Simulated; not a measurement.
Reactions of `C[B](C)[AlH2]`.

Gas-phase electronic energies from the program, PBE0-D4/def2-TZVP geometries. CBS: MP2 limit from def2 TZ/QZ plus the TZ coupled-cluster correction, frozen cores. This one scheme is used for every species. DFT in def2-TZVPP. Elements past krypton have def2 core potentials. For Ga, Sn outer-core shells are correlated without core-valence functions, which leaves a few kJ/mol of doubt a bond. Scalar relativity is left out up to krypton. One conformer a species, not always the lowest.

```tsv
reaction	PBE-D4 (kJ/mol)	ωB97M-V (kJ/mol)	PBE0-D4 (kJ/mol)	CCSD(T)/CBS(def2) (kJ/mol)
`C[B](C)[AlH2]` + `S=C[SiH2]S` → `CB(C)C=S` + `[AlH2][SiH2]S`	-70	-62	-71	-63
`C[B](C)[AlH2]` + `CB(F)[SiH2]O` → `CB(F)[SiH2][AlH2]` + `CB(C)O`	-133	-120	-130	-120
`C[B](C)[AlH2]` + CH₃SH → `CSB(C)C` + `[AlH3]`	-131	-137	-132	-136
`C[B](C)[AlH2]` + `[OH][SnH2][F]` → `CB(C)F` + `[OH][SnH2][AlH2]`	-164	-170	-171	-166
`C[B](C)[AlH2]` + `[NH2][GaH2]` → `[NH2][GaH][AlH2]` + `CBC`	-59	-59	-60	-61
`C[B](C)[AlH2]` + `N=C=CO` → `N=C=C[O][AlH2]` + `CBC`	-166	-187	-170	-184
`C[B](C)[AlH2]` + `C[Si](N)(O)F` → `CO[Si](C)(N)F` + `C[BH][AlH2]`	104	102	104	104
`C[B](C)[AlH2]` + `C[O][AlH2]` → `CO[B](C)[AlH2]` + `[CH3][AlH2]`	-6	-1	-3	1
`C[B](C)[AlH2]` + `SBS` → `[AlH2][S]BS` + `CBC`	-135	-145	-139	-146
```

Largest T1 diagnostic: 0.016, for `CB(C)C=S`.

Wall times of runs on species here (4 to 14 atoms): PBE-D4/def2-TZVPP single point (26 runs), 0.4 to 7.5 s each on 2 to 4 threads, plus one NVIDIA H100 GPU for one of the runs; PBE0-D4/def2-TZVP vibrational analysis (21 runs), 6 s to 5.2 min each on 2 to 4 threads. They ran on various AMD EPYC, Arm Neoverse and Intel Xeon processors (where recorded). Some hosts and some GPUs were shared, so the times are rough. The program was a development build.
